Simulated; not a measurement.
Consider the formal exchange of groups at a Ge–C bond: `[CH3][GeH2][CH]=O` + `C#C[SeH]` → `O=[CH][GeH2][SeH]` + `C#CC`.

Gas-phase electronic energies from the program, PBE0-D4/def2-TZVP geometries. CBS: MP2 limit from def2 TZ/QZ plus the TZ coupled-cluster correction, frozen cores. This one scheme is used for every species. DFT in def2-TZVPP. B3LYP here is the variant with VWN-RPA as its local correlation; programs differ in this. For Ge, Se outer-core shells are correlated without core-valence functions, which leaves a few kJ/mol of doubt a bond. Scalar relativity is left out up to krypton. One conformer a species, not always the lowest.

```csv
level,ΔE (kcal/mol),difference from CCSD(T)/CBS
PBE-D4,-22.8,-0.9
r2SCAN-D4,-23.2,-1.3
PBE0-D4,-23.5,-1.6
B3LYP-D4,-23.2,-1.3
ωB97X-V,-22.1,-0.2
ωB97M-V,-22.3,-0.4
B2PLYP,-22.2,-0.3
PBE,-22.8,-0.9
r2SCAN,-23.2,-1.3
PBE0,-23.5,-1.6
B3LYP,-23.2,-1.3
HF/def2-TZVPP,-25.3,-3.4
MP2/def2-TZVPP,-20.4,1.5
SCS-MP2/def2-TZVPP,-20.4,1.5
CCSD/def2-TZVPP,-21.0,0.9
CCSD(T)/def2-TZVPP,-20.5,1.4
HF/def2-QZVPP,-25.3,-3.4
MP2/def2-QZVPP,-21.2,0.7
SCS-MP2/def2-QZVPP,-21.1,0.8
HF/CBS(def2),-25.3,-3.4
MP2/CBS(def2),-21.8,0.1
CCSD/CBS(def2),-22.4,-0.5
CCSD(T)/CBS,-21.9,0
```

Largest T1 diagnostic among the species: 0.013.

From PBE to PBE0 (25 % exact exchange), in def2-TZVPP and without D4, ΔE moves by −0.7 kcal/mol. In def2-TZVPP, CCSD(T) changes the Hartree–Fock value by +4.8 kcal/mol (the triples alone add +0.5 kcal/mol) and MP2 changes it by +4.9 kcal/mol.

CCSD(T)/CBS has its own doubt, a few kJ/mol and more with outer-core shells, so smaller differences from it don't rank the levels.

Wall-clock times of runs on species here (5 to 10 atoms): PBE-D4/def2-TZVPP single point (4 runs), 0.7 to 2.3 s each; B97M-V/def2-TZVPP single point (2 runs), 2.2 to 4 s each; MP2/def2-QZVPP single point (3 runs), 8 to 32 s each; CCSD(T)/def2-TZVPP single point (4 runs), 7 s to 2.4 min each. They ran on 2 to 4 threads of various AMD EPYC and Arm Neoverse processors. The hosts were shared with other jobs. The program was a development build.
